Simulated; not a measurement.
CH8BNSi can be A, `BN(C)[SiH3]`, or B, `CB(N)[SiH3]`.

Computed with an electronic-structure code on PBE0-D4/def2-TZVP structures; ΔE is electronic, products minus reactants. CCSD(T)/CBS is the MP2 limit (def2-TZVPP, def2-QZVPP) plus CCSD(T) − MP2 in def2-TZVPP, frozen cores. DFT in def2-TZVPP. B3LYP here is the variant with VWN-RPA as its local correlation; programs differ in this. Each species was taken in one conformer, which may not be the lowest.

A:

Z-matrix (Å, degrees):
```
C
N 1 1.458
H 1 1.090 2 109.8
H 1 1.095 2 111.1 3 120.0
H 1 1.095 2 111.1 3 -120.0
Si 2 1.751 1 115.8 3 -180.0
B 2 1.396 1 121.9 3 0.1
H 6 1.488 2 109.3 1 -58.8
H 6 1.488 2 109.3 1 58.7
H 6 1.479 2 109.3 1 180.0
H 7 1.197 2 119.3 1 180.0
H 7 1.200 2 119.3 1 -0.0
```

B:

Z-matrix (Å, degrees):
```
C
B 1 1.573
H 1 1.095 2 110.8
H 1 1.095 2 113.7 3 121.7
H 1 1.095 2 110.7 3 -116.7
N 2 1.392 1 120.4 3 -121.9
Si 2 2.029 1 121.5 3 58.1
H 6 1.006 2 123.8 1 -180.0
H 6 1.009 2 122.7 1 0.1
H 7 1.492 2 111.7 1 59.2
H 7 1.494 2 112.3 1 179.6
H 7 1.492 2 111.6 1 -60.0
```

Which isomer does CCSD(T)/CBS put lower? Give the gap. (Estimate.)

Computed: B, by 5.2 kcal/mol.

Give E(B) − E(A) in kcal/mol with HF/def2-TZVPP, PBE-D4, B3LYP, r2SCAN-D4, B3LYP-D4, BLYP-D4, ωB97M-V. (Best estimate.)

The program gave: HF/def2-TZVPP -1.5, PBE-D4 -9.9, B3LYP -6.2, r2SCAN-D4 -8.0, B3LYP-D4 -5.5, BLYP-D4 -5.9, ωB97M-V -5.5. None reverses the order clearly.

Does the order hold for the free energy at 298.15 K (harmonic terms from PBE0-D4)? (Estimate.)

The calculation gave: Yes: G(B) − G(A) = -5.0 kcal/mol, for one conformer each.

Largest T1 diagnostic: 0.013.

Leaving LDA and LC-ωPBE aside and taking each functional with its dispersion term where it has one, the values, not all of them listed here, spread over 5.9 kcal/mol, from PBE-D4 to BHLYP-D4. From PBE to PBE0 (25 % exact exchange), in def2-TZVPP and without D4, E(B) − E(A) moves by +1.2 kcal/mol.

Wall times of runs on species here (12 atoms): BLYP-D4/def2-TZVPP single point (2 runs), 3.9 to 4 s each; PBE-D4/def2-TZVPP single point (2 runs), 4.5 to 4.8 s each; B3LYP-D4/def2-TZVPP single point (2 runs), 8 to 8.5 s each; B97M-V/def2-TZVPP single point (2 runs), 17 to 18 s each; PBE0-D4/def2-TZVP relaxation (2 runs), 52 to 54 s each; CCSD(T)/def2-TZVPP single point (2 runs), 11 to 12 min each. They ran on 2 threads of Arm Neoverse V1 (where recorded). Some hosts were shared, and the program was a development build.
